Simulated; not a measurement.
The numbers below are computed, except where a source is named.
Kinetic energies: the exact non-interacting value of the Kohn-Sham orbitals and orbital-free approximations, as 100 (|E| - |E exact|)/|E exact|, negative where the magnitude is too small. Species: Ru3+ [Kr] 4d5; Re [Xe] 4f14 5d5 6s2; Be2+ [He]; No+ [Rn] 5f14 7s1; F2+ [He] 2s2 2p3. Code: a radial shooting solver on a logarithmic mesh with Libxc functionals. Model: non-relativistic Kohn-Sham, LDA (Slater exchange, Perdew-Wang correlation), spin-polarised, spherical densities, point nucleus. Every spin shell is full or empty, so the densities are truly spherical. Functionals are evaluated on that one density, not self-consistently.

functional          Ru3+       Re     Be2+      No+      F2+
exact (hartree)  4434.21  15774.7  13.3442  32774.9  96.8303
Thomas-Fermi       -5.49    -4.75    -9.43    -4.26    -8.77
von Weizsacker    -56.65   -63.82    0.00   -67.41   -23.27
TF + vW           +37.86   +31.43   +90.57   +28.33   +67.96
TF + vW/9          -0.68    -0.73    +1.68    -0.64    -0.24
TF + vW/5          +3.18    +2.49   +10.57    +2.26    +6.58
LC94               +0.07    -0.02    +1.26    +0.04    +0.10
APBEK              +0.14    +0.01    +1.14    +0.05    +0.18
revAPBEK           +0.33    +0.15    +2.03    +0.17    +0.76
Perdew 92          -0.67    -0.72    +1.70    -0.63    -0.23
Thakkar            -0.52    -0.80    +1.50    -0.84    +0.12
Pearson            -0.96    -0.89    -3.26    -0.76    -2.86
LKT               +20.17   +16.26   +61.13   +14.52   +42.05
PG1               +15.88   +12.68   +53.65   +11.29   +35.40
Ernzerhof          -0.37    -0.51    +5.32    -0.45    +1.10

Timing: 5 timed runs behind this took 0.11 to 0.52 s of wall time each (median 0.27 s), on one thread (processor not recorded).
